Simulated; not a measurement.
Results of a calculation; reference values are marked as such.
The platinum ion Pt+, configuration [Xe] 4f14 5d(up 4.5, down 4.5) (fractional occupations, a model configuration). Level of theory: scalar-relativistic Kohn-Sham, BLYP, spin-polarised, spherical densities, point nucleus (a radial shooting solver on a logarithmic mesh with Libxc functionals).

Normalised radial functions P(r) = r R(r), r in bohr:

r,5s,5p,5d
0.002043,0.1291,0.0073,0.0000
0.002725,0.1532,0.0117,0.0001
0.003664,0.1780,0.0190,0.0002
0.004887,0.1988,0.0301,0.0005
0.006518,0.2106,0.0472,0.0011
0.008693,0.2054,0.0726,0.0023
0.01159,0.1726,0.1087,0.0049
0.01546,0.1023,0.1564,0.0101
0.02063,-0.0099,0.2124,0.0203
0.02751,-0.1514,0.2647,0.0393
0.03669,-0.2810,0.2874,0.0721
0.04894,-0.3254,0.2423,0.1229
0.06579,-0.2006,0.0894,0.1907
0.08775,0.0930,-0.1491,0.2516
0.117,0.4000,-0.3654,0.2622
0.1561,0.4296,-0.3683,0.1660
0.2082,0.0177,-0.0432,-0.0523
0.2777,-0.5423,0.4257,-0.3019
0.3704,-0.6216,0.5845,-0.3968
0.494,0.0340,0.1534,-0.2016
0.6589,0.8920,-0.5923,0.2187
0.8788,1.2286,-1.0780,0.6358
1.172,0.9261,-1.0187,0.8393
1.576,0.4224,-0.6140,0.7828
2.102,0.1210,-0.2511,0.5760
2.803,0.0199,-0.0664,0.3432
3.739,0.0016,-0.0103,0.1614
4.987,0.0001,-0.0008,0.0555

5s: eigenvalue -110.07 eV, 4 radial nodes at r = 0.0202, 0.0810, 0.210, 0.489 bohr, <r> = 0.952 bohr, 90 % of the charge inside 1.36 bohr. 5p: eigenvalue -64.245 eV, 3 radial nodes at r = 0.0739, 0.214, 0.526 bohr, <r> = 1.10 bohr, 90 % of the charge inside 1.61 bohr. 5d: eigenvalue -14.228 eV, 2 radial nodes at r = 0.196, 0.573 bohr, <r> = 1.65 bohr, 90 % of the charge inside 2.60 bohr.

Time and hardware: the calculation behind this took 0.41 s of wall time on one thread (processor not recorded).
